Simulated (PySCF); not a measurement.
## A small calculation by hand: oscillator strength and radiative lifetime

Ga(F)2(OH)(OH2) (F2GaH3O2), SMILES O.[OH][Ga]([F])[F] (of its parts, which are bonded in the computed structure), neutral, multiplicity 1.

Geometry optimised at PBE0-D3(BJ)/def2-SVP. The structure was generated by enumeration; whether it is a known compound was not checked. Other conformers were not sampled.

TDDFT-B3LYP/def2-SVPD (PySCF) puts the first singlet state with f over 0.02 at 6.38 eV (vertical), with the transition dipole (0.323, 0.229, -0.297) in atomic units.

### Question
Find the oscillator strength, the wavelength and the radiative lifetime that this transition would have in vacuum if emission retraced absorption.

### Answer

|μ|² = 0.2450 au, so |μ| = 1.26 D. ΔE = 6.38/27.211 = 0.2345 hartree. f = (2/3) ΔE |μ|² = 0.038 (the program prints 0.038).
λ = 1239.84/6.38 = 194 nm; ν = 51458 cm⁻¹.
Einstein's coefficient A = 0.6670 ν² f s⁻¹ (ν in cm⁻¹) = 6.8e7 s⁻¹, so τ = 1/A = 15 ns. This state is S1. The figure is the radiative limit of this one transition; relaxation, internal conversion, crossing to triplets and a medium change what is measured.
